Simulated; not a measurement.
mer-Cr(maa)3 (C15H21CrO9). The state is a quartet with charge 0. Geometry PBE-D4/def2-SVP; atoms count from 1.

Cartesian coordinates in Å:
```
C -0.388 -1.435 -2.417
C -1.257 -2.260 -3.340
C 0.915 -1.093 -2.806
C 1.782 -0.325 -1.985
C 3.902 0.677 -1.702
C -2.246 -1.055 1.914
C -3.639 -0.877 2.472
C -1.475 -2.161 2.297
C -0.163 -2.386 1.805
C 1.768 -3.745 1.799
C 0.596 2.308 1.706
C 1.298 2.819 2.943
C 0.041 3.215 0.793
C -0.635 2.799 -0.384
C -1.816 3.409 -2.336
Cr -0.197 -0.021 0.137
O -0.948 -1.106 -1.305
O 3.006 -0.094 -2.506
O 1.528 0.153 -0.839
O -1.875 -0.131 1.095
O 0.444 -3.494 2.277
O 0.481 -1.665 0.983
O 0.570 1.025 1.595
O -1.124 3.798 -1.147
O -0.822 1.609 -0.781
H -1.588 -3.176 -2.810
H -2.175 -1.687 -3.585
H -0.740 -2.542 -4.275
H 1.304 -1.426 -3.776
H 4.840 0.751 -2.281
H 4.090 0.184 -0.726
H 3.492 1.688 -1.502
H -3.720 0.123 2.945
H -4.370 -0.894 1.638
H -3.906 -1.657 3.208
H -1.879 -2.893 3.005
H 2.094 -4.680 2.291
H 2.454 -2.914 2.062
H 1.780 -3.866 0.697
H 0.831 2.369 3.842
H 2.355 2.480 2.931
H 1.270 3.921 3.026
H 0.108 4.293 0.979
H -2.151 4.349 -2.812
H -2.688 2.765 -2.099
H -1.149 2.847 -3.022
```

Single mean-field runs in def2-TZVP are fitted with def2-universal-jkfit.

Estimate the Mulliken populations of the heavy atoms from the PBE0/def2-TZVP orbitals of the program.


```tsv
atom	charge (e)	spin (α − β)	d electrons
C1	0.45	0.01	–
C2	-0.38	0.00	–
C3	-0.48	0.01	–
C4	0.50	0.01	–
C5	-0.24	0.00	–
C6	0.47	0.01	–
C7	-0.39	0.00	–
C8	-0.47	0.01	–
C9	0.52	0.01	–
C10	-0.24	0.00	–
C11	0.46	0.01	–
C12	-0.39	0.00	–
C13	-0.48	0.01	–
C14	0.52	0.01	–
C15	-0.24	0.00	–
Cr16	0.43	3.15	4.38
O17	-0.38	-0.04	–
O18	-0.22	0.00	–
O19	-0.38	-0.03	–
O20	-0.38	-0.04	–
O21	-0.22	0.00	–
O22	-0.37	-0.04	–
O23	-0.38	-0.04	–
O24	-0.22	0.00	–
O25	-0.37	-0.04	–
```
Mulliken values depend strongly on the basis.

Where does the spin sit?

Summed by element: C 0.07, Cr 3.15, O -0.22, H 0.00, of 3 unpaired in all. Largest on single atoms: Cr16 3.15, O20 -0.04, O23 -0.04.

And the Mayer bond orders between heavy atoms (over 0.3)?

Cr16–O17 0.67 (1.95 Å); Cr16–O19 0.56 (1.99 Å); Cr16–O20 0.71 (1.94 Å); Cr16–O22 0.59 (1.97 Å); Cr16–O23 0.68 (1.95 Å); Cr16–O25 0.58 (1.97 Å); C1–C2 0.98 (1.51 Å); C1–C3 1.40 (1.40 Å); C1–O17 1.31 (1.29 Å); C3–C4 1.30 (1.42 Å); C4–O18 1.22 (1.35 Å); C4–O19 1.41 (1.27 Å); C5–O18 0.92 (1.43 Å); C6–C7 0.97 (1.51 Å); C6–C8 1.41 (1.40 Å); C6–O20 1.28 (1.29 Å); C8–C9 1.30 (1.42 Å); C9–O21 1.22 (1.35 Å); C9–O22 1.38 (1.27 Å); C10–O21 0.92 (1.43 Å); C11–C12 0.97 (1.51 Å); C11–C13 1.40 (1.40 Å); C11–O23 1.30 (1.29 Å); C13–C14 1.30 (1.42 Å); C14–O24 1.22 (1.35 Å); C14–O25 1.39 (1.27 Å); C15–O24 0.92 (1.43 Å).
